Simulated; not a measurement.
Reactions of H$_{8}$Si$_{2}$Sn (`[SiH3][SiH2][SnH3]`).

Calculated with an electronic-structure code (gas phase, PBE0-D4/def2-TZVP geometries, no zero-point term in ΔE). CBS: MP2 limit from def2 TZ/QZ plus the TZ coupled-cluster correction, frozen cores. This one scheme is used for every species. DFT in def2-TZVPP. B3LYP here is the variant with VWN-RPA as its local correlation; programs differ in this. def2 core potentials past Kr. For As, Sn outer-core shells are correlated without core-valence functions, which leaves a few kJ/mol of doubt a bond. Scalar relativity is left out up to krypton. Each species was taken in one conformer, which may not be the lowest.

| reaction | PBE-D4 (kJ/mol) | B3LYP-D4 (kJ/mol) | ωB97M-V (kJ/mol) |
| --- | --- | --- | --- |
| `[SiH3][SiH2][SnH3]` + `CO[SiH2]S[SiH2]O` → `O[SiH2]S[SiH2][SiH3]` + `CO[SiH2][SnH3]` | 39 | 38 | 41 |
| `[SiH3][SiH2][SnH3]` + `CF` → `F[SiH2][SiH3]` + `[CH3][SnH3]` | -139 | -153 | -160 |
| `[SiH3][SiH2][SnH3]` + `N[AsH][SiH3]` → `N[SiH]([SiH3])[SnH3]` + `[SiH3][AsH2]` | -73 | -76 | -77 |
| `[SiH3][SiH2][SnH3]` + `C=CCF` → `C=[CH][SnH3]` + `FC[SiH2][SiH3]` | 65 | 58 | 55 |
| `[SiH3][SiH2][SnH3]` + `C=C(F)[NH][AlH2]` → `C=C(F)[NH][SnH3]` + `[AlH2][SiH2][SiH3]` | 119 | 126 | 126 |
| `[SiH3][SiH2][SnH3]` + `CCNN` → `CC[NH][SnH3]` + `N[SiH2][SiH3]` | -126 | -145 | -147 |
| `[SiH3][SiH2][SnH3]` + `C[CH2][Al]([OH])[Cl]` → `CC[SiH2][SnH3]` + `[OH][Al]([SiH3])[Cl]` | 2 | 2 | 3 |
| `[SiH3][SiH2][SnH3]` + `C[SiH2][SiH](F)Cl` → `F[SiH](Cl)[SiH2][SiH3]` + `C[SiH2][SnH3]` | 4 | 5 | 5 |
| `[SiH3][SiH2][SnH3]` + `OCF` → `OC(F)[SiH2][SiH3]` + `[SnH4]` | 69 | 65 | 60 |
| `[SiH3][SiH2][SnH3]` + `C[SiH](N)[AlH2]` → `N[SiH]([AlH2])[SiH3]` + `C[SiH2][SnH3]` | 8 | 10 | 11 |

(1) Give the CCSD(T)/CBS values in the same order. (Estimate.)

Largest T1 diagnostic: 0.014, for `[SiH3][SiH2][SnH3]`.

Results:

(1) The calculation gave: 40, -164, -78, 56, 123, -154, 1, 5, 72, 11 kJ/mol.

Wall-clock times of runs on species here (5 to 14 atoms): PBE-D4/def2-TZVPP single point (30 runs), 0.7 to 6 s each on 2 to 4 threads, plus one NVIDIA H100 GPU for 2 of the runs; PBE0-D4/def2-TZVP vibrational analysis (17 runs), 7.5 s to 3.5 min each on 2 to 4 threads. They ran on various AMD EPYC, Arm Neoverse and Intel Xeon processors (where recorded). Some hosts and some GPUs were shared, so the times are rough. The program was a development build.
